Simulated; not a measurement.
Values are calculated unless marked as measured or tabulated.
Species: the fermium ion Fm59+. Configuration: [Kr] 4d5.

Code: a radial shooting solver on a logarithmic mesh with Libxc functionals. Model: scalar-relativistic Kohn-Sham, r2SCAN, spin-polarised, spherical densities, finite nucleus; open shells are filled with parallel spins first (spin-orbit coupling, left out, can overturn this in heavy ions); meta-GGA in the generalised Kohn-Sham scheme; Fermi nuclear charge, rms radius 5.89 fm (estimated from 0.836 A^(1/3) + 0.57 fm).

Energy parts (hartree):
total: -31945.6567
kinetic: 39618.6823
electron-nucleus: -77027.8797
Hartree: 5875.8038
exchange-correlation: -412.2631

Orbitals (lengths in bohr, moments of r in powers of bohr; r(90%) holds 90 % of the orbital's charge):
| orbital | occ. | eigenvalue (hartree) | r(90%) |
|---|---|---|---|
| 1s up | 1 | -5367.347 | 0.0225 |
| 1s down | 1 | -5367.346 | 0.0225 |
| 2s up | 1 | -1137.602 | 0.0789 |
| 2s down | 1 | -1137.147 | 0.0789 |
| 2p up | 3 | -938.3952 | 0.0788 |
| 2p down | 3 | -937.9984 | 0.0788 |
| 3s up | 1 | -382.4762 | 0.189 |
| 3s down | 1 | -382.3558 | 0.189 |
| 3p up | 3 | -327.5762 | 0.201 |
| 3p down | 3 | -327.4257 | 0.201 |
| 3d up | 5 | -287.0944 | 0.188 |
| 3d down | 5 | -286.7589 | 0.188 |
| 4s up | 1 | -176.8814 | 0.369 |
| 4s down | 1 | -175.8523 | 0.369 |
| 4p up | 3 | -156.9759 | 0.394 |
| 4p down | 3 | -155.9697 | 0.395 |
| 4d up | 5 | -140.7570 | 0.399 |
| 4d down | 0 | -139.7319 | 0.400 |
| 5s up | 0 | -100.2512 | 0.619 |
| 5s down | 0 | -99.53585 | 0.621 |
| 5p up | 0 | -91.24394 | 0.660 |
| 5p down | 0 | -90.52041 | 0.663 |

The highest occupied level is 4d up at -3830.2 eV. Spin moment in Bohr magnetons: 5. The spin density at the nucleus is -223.4 e/bohr^3 (1s -22.0, 2s -503.1, 3s 244.6, 4s 57.1). The density falls to 0.001 e/bohr^3 at r = 0.77 bohr.

Time and hardware: the run behind this took 0.18 s of wall time on one thread (processor not recorded).
